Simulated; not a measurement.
CH5F2GeO+: structure from calculated spectroscopic constants

These gas-phase data were calculated for one isomer of CH5F2GeO+ at PBE0-D3(BJ)/pcseg-1 (harmonic, unscaled wavenumbers; equilibrium rotational constants with average atomic masses):

| Item | Value |
| --- | --- |
| rotational constants | 4.758, 2.463, 1.951 GHz |
| all wavenumbers above 1500 cm⁻¹ | 3690, 3264, 3260, 3121, 2298 |

Candidates:

(1) `C[OH+][GeH]([F])[F]`, a singlet
(2) `[CH3][Ge]([OH2+])([F])[F]`, a singlet

**Question.** Assign the data to one candidate and say why.

**Answer.** Candidate (1). 1 mode lies between 3300 and 4000 cm⁻¹, one for each O–H bond, while (2) has 2.

The same quantities for all candidates:

```
     rotational constants (GHz)         wavenumbers above 1500 cm⁻¹  E above the lowest, PBE0-D3(BJ)/pcseg-1 (kcal/mol)
(1)         4.758, 2.463, 1.951        3690, 3264, 3260, 3121, 2298                                                23.2
(2)          3.42, 2.975, 2.816  3751, 3660, 3222, 3205, 3082, 1615                                                 0.0
```

Harmonic stretches to hydrogen usually lie a few per cent above observed fundamentals. Each candidate is one conformer. Programs: an electronic-structure code.

Timing: 4 timed runs behind this (inputs of 10 atoms) took 21 to 76 s of wall time each, on 2 threads of Intel Xeon 6975P-C (Granite Rapids). Launch command: `dft run input.yaml --threads 2 --pin off --max-ram 4350MiB --events-out events.jsonl --progress --plain --runs-dir runs`. The hosts were shared, so the times are rough. The program was a development build.
